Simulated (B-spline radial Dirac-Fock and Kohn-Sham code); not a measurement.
These are calculated numbers from a B-spline atomic structure program; the model is independent-particle rates on relativistic LDA orbitals of the hole state (multipoles up to L = 3, Coulomb Auger matrix elements, transition energies from Dirac-Fock). Free neutral atoms.

Q: Order these holes by fluorescence yield, smallest first.
A. Es L2 (2p1/2)
B. I K (1s)
C. La L3 (2p3/2)
D. Rh L3 (2p3/2)
E. Bi M4 (3d3/2)

A: E (0.0319), D (0.0485), C (0.112), A (0.511), B (0.883).
